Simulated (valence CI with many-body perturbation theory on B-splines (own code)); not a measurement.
# Level structure of Db LVI

Calculated by configuration interaction combined with many-body perturbation theory (CI+MBPT): four valence electrons over a frozen Dirac-Fock core [Kr] 4d10, radial functions for each j: 7 s, 7 p, 7 d, 7 f, 4 g, 2 h, with the one-electron correlation potential Σ1, the two-electron term Σ2, the three-electron term Σ3, Breit, model QED; selected CI, second order for the rest (own B-spline code, finite nucleus).

The last digits are not significant, and no measured levels were compared; by estimate large intervals hold to a few tenths of a per cent, small ones and those within an open d or f shell to about a per cent. Only levels of the ground parity were solved; by the run's estimate the other parity begins above the list, which can be wrong where configurations are misplaced. The start configuration was taken from a lighter ion of the sequence.

Levels 1 to 37 of 37, with energies above the lowest level, (4f5/2^4) J=4. "Leading %" is the weight of the configuration and term that name the level; weights of strongly mixed levels are sums over their largest components and can fall short. In the jj column 3d3/2^4 stands for four electrons in 3d with j = 3/2. Lifetimes count E1, E2, E3, M1 and M2 decay at the calculated energies, and are blank where another channel may lead or the interval is too uncertain; long ones can be off by a factor of two.

```tsv
No.	Configuration	Term	J	E (cm⁻¹)	Leading %	Lifetime	Second component	Leading jj
1	4f⁴	³H	4	0	40		36 % 4f⁴ ⁵I	4f5/2^4 (96 %)
2	4f⁴	³F	2	53925	39	25.2 s	17 % 4f⁴ ³D	4f5/2^4 (99 %)
3	4f⁴	³P	0	172420	60	112 ms	27 % 4f⁴ ⁵D	4f5/2^4 (98 %)
4	4f⁴	⁵I	5	211730	66	3.03 μs	27 % 4f⁴ ³H	4f5/2^3 4f7/2 (97 %)
5	4f⁴	⁵I	4	242560	36	3.85 μs	19 % 4f⁴ ³F	4f5/2^3 4f7/2 (96 %)
6	4f⁴	⁵F	1	256090	58	6.37 μs	35 % 4f⁴ ³D	4f5/2^3 4f7/2 (99 %)
7	4f⁴	³K	6	260920	43	455 μs	26 % 4f⁴ ⁵I	4f5/2^3 4f7/2 (94 %)
8	4f⁴	³L	7	268420	38	179 ms	34 % 4f⁴ ³K	4f5/2^3 4f7/2 (97 %)
9	4f⁴	³G	3	270950	46	9.37 μs	21 % 4f⁴ ⁵F	4f5/2^3 4f7/2 (99 %)
10	4f⁴	³M	8	273400	34	1.09 s	27 % 4f⁴ ¹L	4f5/2^3 4f7/2 (98 %)
11	4f⁴	⁵G	2	274760	39	6.97 μs	17 % 4f⁴ ³D	4f5/2^3 4f7/2 (99 %)
12	4f⁴	⁵G	3	282090	36	2.98 μs	33 % 4f⁴ ³F	4f5/2^3 4f7/2 (99 %)
13	4f⁴	³P	2	295490	30	19.1 μs	20 % 4f⁴ ¹D	4f5/2^3 4f7/2 (97 %)
14	4f⁴	³I	5	316170	24	37.6 μs	23 % 4f⁴ ³G	4f5/2^3 4f7/2 (97 %)
15	4f⁴	³F	4	348780	29	56.6 μs	25 % 4f⁴ ¹G	4f5/2^3 4f7/2 (96 %)
16	4f⁴	⁵D	1	373950	58	4.51 μs	42 % 4f⁴ ³P	4f5/2^3 4f7/2 (98 %)
17	4f⁴	³G	4	398810	21	31.6 μs	20 % 4f⁴ ³H	4f5/2^3 4f7/2 (89 %)
18	4f⁴	³H	6	401630	30	242 μs	24 % 4f⁴ ¹I	4f5/2^3 4f7/2 (95 %)
19	4f⁴	³G	5	429020	26	41.6 μs	24 % 4f⁴ ³H	4f5/2^3 4f7/2 (85 %)
20	4f⁴	³F	3	430780	27	70.0 μs	21 % 4f⁴ ⁵D	4f5/2^3 4f7/2 (89 %)
21	4f⁴	⁵D	2	431440	33	29.7 μs	16 % 4f⁴ ³P	4f5/2^3 4f7/2 (87 %)
22	4f⁴	⁵I	6	453230	61	1.65 μs	25 % 4f⁴ ³K	4f5/2^2 4f7/2^2 (96 %)
23	4f⁴	⁵I	7	480790	47		33 % 4f⁴ ³L	4f5/2^2 4f7/2^2 (95 %)
24	4f⁴	³M	8	492690	39	3.50 μs	32 % 4f⁴ ³K	4f5/2^2 4f7/2^2 (96 %)
25	4f⁴	³H	4	499700	26	1.63 μs	21 % 4f⁴ ⁵F	4f5/2^2 4f7/2^2 (97 %)
26	4f⁴	⁵I	5	502310	20	2.17 μs	19 % 4f⁴ ³G	4f5/2^2 4f7/2^2 (95 %)
27	4f⁴	⁵F	2	508560	59	2.02 μs	32 % 4f⁴ ¹D	4f5/2^2 4f7/2^2 (98 %)
28	4f⁴	³G	3	512310	43	2.19 μs	27 % 4f⁴ ⁵F	4f5/2^2 4f7/2^2 (99 %)
29	4f⁴	³P	1	522920	62	3.04 μs	26 % 4f⁴ ⁵F	4f5/2^2 4f7/2^2 (98 %)
30	4f⁴	⁵S	2	525920	42	2.46 μs	22 % 4f⁴ ¹D	4f5/2^2 4f7/2^2 (95 %)
31	4f⁴	³M	9	527500	73	4.77 μs	27 % 4f⁴ ³L	4f5/2^2 4f7/2^2 (100 %)
32	4f⁴	³L	8	532700	59	9.66 μs	34 % 4f⁴ ¹L	4f5/2^2 4f7/2^2 (98 %)
33	4f⁴	³F	4	536640	42	3.41 μs	19 % 4f⁴ ⁵F	4f5/2^2 4f7/2^2 (97 %)
34	4f⁴	³P	0	544160	90	8.41 μs	9 % 4f⁴ ⁵D	4f5/2^2 4f7/2^2 (99 %)
35	4f⁴	³H	5	546220	38		26 % 4f⁴ ³I	4f5/2^2 4f7/2^2 (95 %)
36	4f⁴	³I	6	546910	46	5.48 μs	31 % 4f⁴ ³H	4f5/2^2 4f7/2^2 (98 %)
37	4f⁴	³F	2	548070	38	2.17 μs	29 % 4f⁴ ⁵G	4f5/2^2 4f7/2^2 (98 %)
```

Where two levels of one J and parity lie close, their mixing, g and order are uncertain.

The ionisation energy to 4f³ ⁴I°9/2 of the next ion comes out as 3248 eV. All 37 levels together are meant to be complete up to 548620 cm⁻¹.

Time and hardware: the run behind this took 2.2 min on one thread of Arm Neoverse N1. The host was shared, so the time is rough.
